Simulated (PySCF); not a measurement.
How do the members of this family differ from one of them?

PySCF, B3LYP/def2-SVPD, density fitting, gas phase; each molecule at its own PBE0-D3(BJ)/def2-SVP geometry, one conformer. Singlet excitations by full TDDFT with frozen cores, triplets by Tamm–Dancoff TDDFT and ionisation energies by ΔSCF, from the lowest of the holes tried. 

Torsions of the conformers computed, which needn't be the lowest (atom-mapped SMILES):
- `[SH:1][SiH2:2][SiH2:3][GeH3:4]`: S1–Si2–Si3–Ge4 58°, H–S1–Si2–Si3 -52°
- `[F:1][C:2]([F:3])([F:4])[CH2:5][SiH2:6][SiH2:7][GeH3:8]`: F1–C2–C5–Si6 -54°, C2–C5–Si6–Si7 -52°, C5–Si6–Si7–Ge8 -171°
- `[CH3:1][O:2][B:3]([O:4][CH3:5])[SiH2:6][SiH2:7][GeH3:8]`: C1–O2–B3–O4 179°, O2–B3–O4–C5 -1°, O2–B3–Si6–Si7 180°, B3–Si6–Si7–Ge8 -6°
- `[GeH3:1][SiH2:2][SiH2:3][c:4]1[cH:5][cH:6][n:7][cH:8][cH:9]1`: Ge1–Si2–Si3–C4 44°, Si2–Si3–C4–C5 80°
- `[GeH3:1][SiH2:2][SiH2:3][CH:4]1[CH2:5][CH2:6][CH2:7]1`: Ge1–Si2–Si3–C4 -53°, Si2–Si3–C4–C5 76°
- `[GeH3:1][SiH2:2][SiH2:3][Br:4]`: Ge1–Si2–Si3–Br4 179°
- `[Cl:1][B:2]([Cl:3])[SiH2:4][SiH2:5][GeH3:6]`: Cl1–B2–Si4–Si5 -73°, B2–Si4–Si5–Ge6 58°
- `[GeH3:1][SiH2:2][SiH2:3][CH:4]1[CH2:5][CH2:6]1`: Ge1–Si2–Si3–C4 78°, Si2–Si3–C4–C5 43°
- `[CH3:1]/[N:2]=[CH:3]\[SiH2:4][SiH2:5][GeH3:6]`: N2–C3–Si4–Si5 83°, C3–Si4–Si5–Ge6 -58°
- `[OH:1][B:2]([OH:3])[SiH2:4][SiH2:5][GeH3:6]`: O1–B2–Si4–Si5 -179°, B2–Si4–Si5–Ge6 -5°, H–O1–B2–O3 0°, H–O3–B2–O1 0°
- `[CH3:1][C:2](=[O:3])[O:4][SiH2:5][SiH2:6][GeH3:7]`: C1–C2–O4–Si5 180°, C2–O4–Si5–Si6 3°, O4–Si5–Si6–Ge7 58°
- `[N:1]#[C:2][CH2:3][SiH2:4][SiH2:5][GeH3:6]`: C2–C3–Si4–Si5 -49°, C3–Si4–Si5–Ge6 -46°

Reference: `S[SiH2][SiH2][GeH3]`, with HOMO energy -7.10 eV, LUMO energy -0.90 eV, lowest singlet excitation 5.28 eV, lowest triplet excitation 4.92 eV, mean polarisability 117.1 au, dipole moment 1.17 D and vertical ionisation energy 9.13 eV.

Changes against it:

```tsv
molecule	Δ HOMO energy (eV)	Δ LUMO energy (eV)	Δ lowest singlet excitation (eV)	Δ lowest triplet excitation (eV)	Δ mean polarisability (au)	Δ dipole moment (D)	Δ vertical ionisation energy (eV)
[GeH3][SiH2][SiH2]C1CCC1	-0.35	+0.50	+1.07	+0.73	+23.5	-0.10	+0.06
[GeH3][SiH2][SiH2]Br	-0.49	-0.37	+0.20	+0.02	+2.1	+0.35	+0.34
ClB(Cl)[SiH2][SiH2][GeH3]	-0.66	-1.57	-0.84	-1.18	+21.2	-0.50	+0.40
[GeH3][SiH2][SiH2]C1CC1	-0.48	+0.55	+1.17	+0.83	+11.0	-0.08	+0.30
C/N=C\[SiH2][SiH2][GeH3]	+0.38	-0.45	-1.29	-1.68	+11.2	-0.03	-0.37
OB(O)[SiH2][SiH2][GeH3]	-0.32	+0.05	+0.49	+0.44	+3.4	+2.35	+0.22
CC(=O)O[SiH2][SiH2][GeH3]	-0.55	+0.32	+0.46	+0.35	+7.0	+0.82	+0.37
N#CC[SiH2][SiH2][GeH3]	-0.85	+0.05	+1.07	+0.74	+2.8	+2.45	+0.74
```

Rows whose labels were lost:

| row | Δ HOMO energy (eV) | Δ LUMO energy (eV) | Δ lowest singlet excitation (eV) | Δ lowest triplet excitation (eV) | Δ mean polarisability (au) | Δ dipole moment (D) | Δ vertical ionisation energy (eV) |
| --- | --- | --- | --- | --- | --- | --- | --- |
| P | -0.33 | +0.23 | +0.49 | +0.35 | +27.7 | +1.56 | +0.12 |
| Q | -0.73 | +0.29 | +1.23 | +0.85 | +5.3 | +0.74 | +0.61 |
| R | -0.10 | -0.63 | -0.83 | -1.09 | +38.8 | +0.67 | -0.12 |

Question: Which row belongs to which of `FC(F)(F)C[SiH2][SiH2][GeH3]`, `COB(OC)[SiH2][SiH2][GeH3]` and `[GeH3][SiH2][SiH2]c1ccncc1`?

Answer: P = `COB(OC)[SiH2][SiH2][GeH3]`, Q = `FC(F)(F)C[SiH2][SiH2][GeH3]` and R = `[GeH3][SiH2][SiH2]c1ccncc1`. P and Q are told apart most clearly by the mean polarisability (+27.7 against +5.3 au); P and R are told apart most clearly by the lowest triplet excitation (+0.35 against -1.09 eV); Q and R are told apart most clearly by the mean polarisability (+5.3 against +38.8 au).

Question: Fit a straight line for the change of the lowest triplet excitation against that of the lowest singlet excitation over the labelled rows, and test it on P, Q and R.

Answer: Over the 8 labelled rows the slope is 1.03 eV/eV, the intercept -0.27 eV, r = 0.99 and the standard error 0.13 eV. P: predicted +0.24, computed +0.35 eV; Q: predicted +1.00, computed +0.85 eV; R: predicted -1.12, computed -1.09 eV. The mean miss is 0.098 eV, against 0.75 eV for guessing the labelled rows' mean: the line carries over to these rows.

Timing: 12 timed runs behind this (TDDFT B3LYP/def2-SVPD; inputs of 11 to 21 atoms) needed 2.1 to 20 min of wall time each (median 7.5 min), on one thread of various Arm Neoverse processors. The hosts were shared with other jobs.
